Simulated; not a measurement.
Results of a calculation; reference values are marked as such.
Species: Si IV. Configuration: [He] 2s2 2p4 3s1 4f2 (not the ground configuration). Level of theory: Dirac Kohn-Sham, PW91, spin-unpolarised, spherical densities, finite nucleus; open shells fill j = l - 1/2 first; Fermi nuclear charge, rms radius 3.1224 fm (a radial shooting solver on a logarithmic mesh with Libxc functionals).

Spin-orbit splittings of the eigenvalues, e(l+1/2) - e(l-1/2), with zeta = 2 splitting/(2l+1) and mean radii in bohr:

2p: occ. 4; splitting (eV) 0.7764; zeta (eV) 0.5176; <r> j=l-1/2 0.4866; <r> j=l+1/2 0.4884
4f: occ. 2; splitting (eV) 0.0006458; zeta (eV) 0.0001845; <r> j=l-1/2 3.742; <r> j=l+1/2 3.742

Timing: the calculation behind this took 0.09 s on one thread (processor not recorded).
